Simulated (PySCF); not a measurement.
Match the calculated data to a structure.

All candidates are C6H8Si.

| technique | computed result |
| --- | --- |
| Triplet | lowest triplet excitation (Tamm–Dancoff): 4.11 eV [TDA CAM-B3LYP/def2-SVPD] |
| Polarisability | 93.9 au [CAM-B3LYP/def2-SVPD] |
| UV, first state | lowest singlet excitation: 5.45 eV (227 nm, f = 0.002) [TDDFT CAM-B3LYP/def2-SVPD] |
| Dipole | 0.66 D [CAM-B3LYP/def2-SVPD] |
| UV, strongest line | among the 8 lowest singlet transitions: S5 at 7.01 eV (177 nm, f = 0.806) [TDDFT CAM-B3LYP/def2-SVPD] |
| Rotational structure | rotational constants A, B, C: 5.454, 1.500, 1.193 GHz [GFN2-xTB] |

Gas-phase values; electronic properties from PySCF, density fitting. Levels stand in brackets. Geometry: GFN2-xTB; no solvent, vibrations or thermal averaging.

Question: Which candidate is it?
A. `C=C=CCC#C[SiH3]`
B. `C=CC#CC(=C)[SiH3]`
C. `C#CC1=C[SiH2][C@@H]1C`
D. `C=C1[SiH2][C@H]1C#CC`
E. `[SiH3]c1ccccc1`

Answer: E. It is `[SiH3]c1ccccc1`. Numbering: `[SiH3:1][c:2]1[cH:3][cH:4][cH:5][cH:6][cH:7]1`. Its formula, C6H8Si, gives 4 degrees of unsaturation: 1 ring and 3 π bonds in the structure found (Kekulé form). The optimised geometry has point group Cs and is an asymmetric top.

The others, at the same levels:
- `C=C=CCC#C[SiH3]` fails: its computed lowest singlet excitation is 5.86 eV (212 nm, f = 0.003) (against 5.45 eV), lowest triplet excitation (Tamm–Dancoff) is 4.66 eV (against 4.11 eV) and static isotropic polarisability is 102.9 au (against 93.9 au).
- `C#CC1=C[SiH2][C@@H]1C` fails: its computed lowest singlet excitation is 5.23 eV (237 nm, f = 0.000) (against 5.45 eV), lowest triplet excitation (Tamm–Dancoff) is 3.38 eV (against 4.11 eV) and strongest line among the 8 lowest singlet transitions is S2 at 5.40 eV (230 nm, f = 0.246) (against S5 at 7.01 eV).
- `C=C1[SiH2][C@H]1C#CC` fails: its computed lowest singlet excitation is 5.00 eV (248 nm, f = 0.004) (against 5.45 eV), strongest line among the 8 lowest singlet transitions is S3 at 5.63 eV (220 nm, f = 0.132) (against S5 at 7.01 eV) and static isotropic polarisability is 101.3 au (against 93.9 au).
- `C=CC#CC(=C)[SiH3]` fails: its computed lowest singlet excitation is 4.62 eV (268 nm, f = 0.071) (against 5.45 eV), lowest triplet excitation (Tamm–Dancoff) is 2.97 eV (against 4.11 eV) and strongest line among the 8 lowest singlet transitions is S5 at 6.41 eV (193 nm, f = 0.397) (against S5 at 7.01 eV).

Each candidate is one conformer, not necessarily the lowest. The conformers computed, where there is a choice (atom-mapped SMILES and torsion angles):
- `[CH2:1]=[C:2]=[CH:3][CH2:4][C:5]#[C:6][SiH3:7]`: C2–C3–C4–C5 -121°

Time and hardware: 5 timed runs behind this (TDDFT CAM-B3LYP/def2-SVPD; inputs of 15 atoms) took 27 to 90 s of wall time each (median 72 s), on one thread of Arm Neoverse N1 (where recorded). Some hosts were shared with other jobs, which can slow a run.
